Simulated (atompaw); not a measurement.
Pseudopotential generation for Ga: PAW (atompaw), PBE, scalar-relativistic.

atompaw 4.2.0.5 input, output lines left out:

```
Ga 31
GGA-PBE scalarrelativistic loggrid 1500 logderivrange -3 5 201
4 4 3 0 0 0
4 1 1
0 0 0
c
c
c
v
c
c
v
v
2
2.85 2.25 2.20 2.25
y
-0.05
n
y
1.25
n
y
3.15
n
bloechl sinc
bessel
```

Question: Does this generation succeed?

Answer: No. atompaw 4.2.0.5 stopped with "atompaw: terminating projector 1000": the iteration for the Blöchl projector did not settle.

Timing: the atompaw run behind this lasted 5.4 s of wall time on one thread (processor not recorded).
